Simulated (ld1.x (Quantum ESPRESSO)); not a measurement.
Configuration tests for boron (B) (PAW)

| Quantity | Value |
| --- | --- |
| Element | B (Z = 5) |
| Generator | ld1.x (Quantum ESPRESSO) 7.5 |
| Type | PAW |
| Functional | PBE |
| Relativity | non-relativistic |
| Frozen core | [He] |
| Valence charge | 3 |
| Reference configuration | 2s2 2p1 |
| Partial waves | 2s (bound): rcut 1.35, rcutus 1.75 bohr; 2s channel at 2.55 Ry: rcut 1.35, rcutus 1.75 bohr; 2p (bound): rcut 3.30, rcutus 3.60 bohr; 2p channel at 4.55 Ry: rcut 3.30, rcutus 3.60 bohr; 3d channel at -0.15 Ry: rcut 3.05, rcutus 4.05 bohr |
| Local potential | all-electron potential smoothed inside 1.90 bohr (lloc = -1) |
| Core correction | a·sin(br)/r model core, default radius (core density twice the valence density) |
| Augmentation charge | PSQ, inside the norm-conserving radii |

Energies are relative to the spin-unpolarised reference configuration 2s2 2p1; without spin polarisation the order of configurations can differ from experiment. Not all tests gave a result: test run stopped at test 7 of 7 (negative rho). The frozen-core shift is the all-electron ΔE with the core orbitals held at their reference shape minus the fully relaxed ΔE.

Its overlap operator is not positive definite in a basis up to 400 Ry (lowest eigenvalue d -0.07), so the file is unfit for use: the generalised eigenproblem breaks down once the basis is large enough, and its test numbers describe a broken file.

```json
{"valence configuration": "2s2 2p0", "charge": "+1", "ΔE all-electron (eV)": "8.222", "error AE − PS (meV)": "+3.6", "frozen-core shift (meV)": "+0.3"}
{"valence configuration": "2s1 2p0", "charge": "+2", "ΔE all-electron (eV)": "33.637", "error AE − PS (meV)": "+3.1", "frozen-core shift (meV)": "+5.5"}
{"valence configuration": "2s2 2p0.5", "charge": "+0.5", "ΔE all-electron (eV)": "2.888", "error AE − PS (meV)": "-2.7", "frozen-core shift (meV)": "0.0"}
{"valence configuration": "2s1 2p2", "charge": "0", "ΔE all-electron (eV)": "5.844", "error AE − PS (meV)": "+2.1", "frozen-core shift (meV)": "+0.5"}
{"valence configuration": "2s0 2p3", "charge": "0", "ΔE all-electron (eV)": "11.708", "error AE − PS (meV)": "-8.4", "frozen-core shift (meV)": "+1.8"}
{"valence configuration": "2s2 2p1.3", "charge": "-0.3", "ΔE all-electron (eV)": "-0.739", "error AE − PS (meV)": "-2.6", "frozen-core shift (meV)": "0.0"}
```

Levels in the configuration 2s2 2p0.5:

```
level  all-electron (eV)  pseudo (eV)
   2s            -14.125      -14.137
   2p             -8.090       -8.092
```

The ghost test of this file was not conclusive.

The run behind this took 3.1 s (wall time) on one thread (processor not recorded).
